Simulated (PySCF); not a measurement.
Finite-field polarisability of At⁻ (astatine, charge -1)

[Rn], closed-shell 1S. All numbers are calculated (PySCF 2.14, scalar relativity through the core potential, in aug-cc-pwCVDZ-PP with ECP60MDF). Frozen: 5s2 5p6 5d10. Energy changes in a uniform field (μhartree):

| axis | F (au) | HF | MP2 | CCSD | CCSD(T) |
| --- | --- | --- | --- | --- | --- |
| x | 0.0018 | -97.321 | -101.335 | -102.355 | -103.344 |
| x | 0.0036 | -389.405 | -405.466 | -409.560 | -413.516 |

Question: Derive α along x at CCSD(T) from the two fields.

Answer: With ΔE = −αF²/2 − γF⁴/24, α = −(16 ΔE(F) − ΔE(2F))/(6F²) = 63.79 bohr³.

Question: And the mean polarisability at each level?

Answer: HF 60.07, MP2 62.55, CCSD 63.17, CCSD(T) 63.79 bohr³.

The polarisability of an anion needs two sets of diffuse s and p functions; this basis lacks them, so these values show the method and not the converged property.

A double-zeta set is small for polarisabilities.
